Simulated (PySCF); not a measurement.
Cost against size for one kind of job: PySCF 2.14.0, density-fitted response routines, GIAO PBE0/pcSseg-1 NMR shielding, non-relativistic, gas phase; work: shieldings, ring-centre shieldings, charges and field gradients. Hardware: Arm Neoverse N1, one thread (shared host). Times come from a shared host and carry two figures at best.

```
             species (SMILES)  atoms  electrons  basis functions  SCF cycles  wall time
                      SC1CCC1     13         48              132          12          ?
   [F][Al@H-]1[N+]#CC[C]1(F)F     11         68              158          13       31 s
                BrC=C1C=CC=C1     12         76              168          13       37 s
            C=C[C@H](C)C1CCC1     22         62              206          14       58 s
CO[CH2][Ga@@H-]1[O]C=CC=[O+]1     18         94              222          13          ?
             P[SiH](P)N1CCCC1     21         88              222          13       82 s
       CCC1=C(C(C)C)[P@@H]1=S     22         86              232          14          ?
```

**Question.** Estimate the withheld figures.

**Answer.** `SC1CCC1`: 17 s; `CO[CH2][Ga@@H-]1[O]C=CC=[O+]1`: 86 s; `CCC1=C(C(C)C)[P@@H]1=S`: 79 s.
